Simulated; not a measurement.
Reaction (ligand exchange at the Si–C bond): `C[CH]([AlH2])[SiH2]Cl` + `F[Si](S)(Cl)Cl` → `F[Si](Cl)(Cl)S[SiH2]Cl` + `C[CH2][AlH2]`

Calculated with an electronic-structure code (gas phase, PBE0-D4/def2-TZVP geometries, no zero-point term in ΔE). CCSD(T)/CBS adds triple-zeta CCSD(T) − MP2 to the extrapolated MP2 energy (def2 sets, frozen cores). This one scheme is used for every species. DFT in def2-TZVPP. Each species was taken in one conformer, which may not be the lowest. Close contacts that the SMILES don't draw, and that count in the energies: Cl···Al 2.56 Å in `C[CH]([AlH2])[SiH2]Cl`.

`C[CH]([AlH2])[SiH2]Cl`:

```xyz
13

C     1.292   -0.588    0.846
C     0.439   -0.241   -0.382
Al   -0.066    1.705   -0.458
Si   -1.264   -0.909   -0.353
Cl   -2.390    0.847    0.170
H     2.252   -0.066    0.822
H     0.800   -0.288    1.776
H     1.506   -1.659    0.923
H     0.928   -0.535   -1.316
H    -0.362    2.343   -1.882
H     0.327    2.586    0.803
H    -1.839   -1.313   -1.658
H    -1.625   -1.881    0.708
```

`F[Si](S)(Cl)Cl`:

```xyz
6

F    -0.043   -1.334    1.121
Si    0.292   -0.015    0.314
S    -0.301   -0.165   -1.694
Cl    2.296    0.248    0.331
Cl   -0.638    1.491    1.300
H    -1.607   -0.225   -1.372
```

`F[Si](Cl)(Cl)S[SiH2]Cl`:

Z-matrix (Å, degrees):
```
Si
Cl 1 2.020
Cl 1 2.025 2 110.5
F 1 1.582 2 108.0 3 116.0
S 1 2.101 2 107.8 3 -124.1
Si 5 2.143 1 99.2 2 173.7
Cl 6 2.043 5 111.5 1 -93.3
H 6 1.477 5 110.1 1 27.4
H 6 1.476 5 105.5 1 149.4
```

`C[CH2][AlH2]`:

Z-matrix (Å, degrees):
```
C
C 1 1.528
H 1 1.093 2 111.7
H 1 1.094 2 112.2 3 120.4
H 1 1.093 2 111.7 3 -119.2
Al 2 1.958 1 116.9 3 59.6
H 2 1.099 1 110.4 3 -177.4
H 2 1.099 1 110.4 3 -63.2
H 6 1.592 2 121.0 1 -0.5
H 6 1.592 2 119.8 1 179.5
```

```
                 species  PBE0-D4 energy (Eh)
 `C[CH]([AlH2])[SiH2]Cl`          -1072.77462
        `F[Si](S)(Cl)Cl`          -1708.18826
`F[Si](Cl)(Cl)S[SiH2]Cl`          -2458.32035
          `C[CH2][AlH2]`           -322.65291
```

Work out ΔE.

ΔE = (-2458.32035) + (-322.65291) − (-1072.77462) − (-1708.18826) = -0.01038 Eh = -6.5 kcal/mol. CCSD(T)/CBS gives -6.8 kcal/mol.

Largest T1 diagnostic among the species: 0.011.

In def2-TZVPP, CCSD(T) changes the Hartree–Fock value by +4.3 kcal/mol (the triples alone add +0.5 kcal/mol) and MP2 changes it by +3.6 kcal/mol.

Wall times of runs on species here (6 to 13 atoms): PBE0-D4/def2-TZVPP single point (4 runs), 1.5 to 9 s each on 2 to 4 threads, plus one NVIDIA H100 GPU for one of the runs; CCSD(T)/def2-TZVPP single point (4 runs), 6.5 s to 3.5 min each on 2 to 4 threads, plus one NVIDIA H100 GPU for 2 of the runs; PBE0-D4/def2-TZVP relaxation (4 runs), 33 s to 1.9 min each on 2 to 4 threads, plus one NVIDIA H100 GPU for one of the runs; PBE0-D4/def2-TZVP vibrational analysis, 58 s on 2 threads. They ran on AMD EPYC 7R13 or Arm Neoverse V2 (where recorded). Some hosts and some GPUs were shared, so the times are rough. The program was a development build.
